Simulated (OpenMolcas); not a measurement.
**Pa4+: ligand-field states by method**

Pa4+ with 6 ligands (fluoride) in trigonal prismatic coordination (D3h) at 2.21 Å, a polar angle of 50.1° against the regular 49.1°. A charge of +0.333 e stands 2.8 Å behind each ligand. Ligand basis ANO-RCC-VDZP.
```
Pa    0.0000    0.0000    0.0000
F     1.6950    0.0000    1.4181
F    -0.8475    1.4679    1.4181
F    -0.8475   -1.4679    1.4181
F     1.6950    0.0000   -1.4181
F    -0.8475    1.4679   -1.4181
F    -0.8475   -1.4679   -1.4181
```

```
Program             : OpenMolcas 26.06
Basis               : ANO-RCC-VDZP [8s7p5d3f1g]
Scalar Hamiltonian  : DKH2, point nucleus
Active space        : 1 electron in 7 orbitals (5f)
State averaging     : 2S+1 = 2 odd, 7 roots
Spin-orbit coupling : state interaction with AMFI integrals over the reference wave functions
```

I. CASSCF
II. SS-CASPT2, IPEA 0.25 Eh, imaginary shift 0.1 Eh (closed shells correlated: 6s 6p and the ligand valence shells)

Spin-free states (labels of D3, the rotations of D3h) in cm-1, each column counted from its own energy of the first state listed:

```csv
State,Degeneracy,I,II
2A1,1,0,0
2A2,1,959,1460
2A2,1,3005,3570
2E,2,3652,3970
2E,2,4146,4590
```

From I to II, I's first state of the same spin (2A2) moves from 959 to 1460 cm-1, by about +500 cm-1.

With spin-orbit coupling the lowest J multiplet is 3221 (I), 3416 (II) cm-1 wide, a factor of 1.06 from I to II.

χT at 300 K: I 0.49, II 0.47 cm3 K/mol.

Over all roots computed the reference weight is 0.71 in II; a low but even weight reflects the number of correlated electrons. Splittings of an f shell from a small cluster at a set distance can be off by tens of per cent, mostly too small (holds for II). No measured value stands beside these numbers; the geometry is a model, was not optimised and need not be the one that this ion takes.

Of two timed runs behind this (inputs of 7 atoms), the shorter took 62 s of wall time and the longer 1.8 min, on one thread of Arm Neoverse V2. Launch command: `OMP_NUM_THREADS=1 MOLCAS_MEM=2457 MOLCAS_PROJECT=a pymolcas a.inp > a.log`. The hosts were shared, so the times are rough.
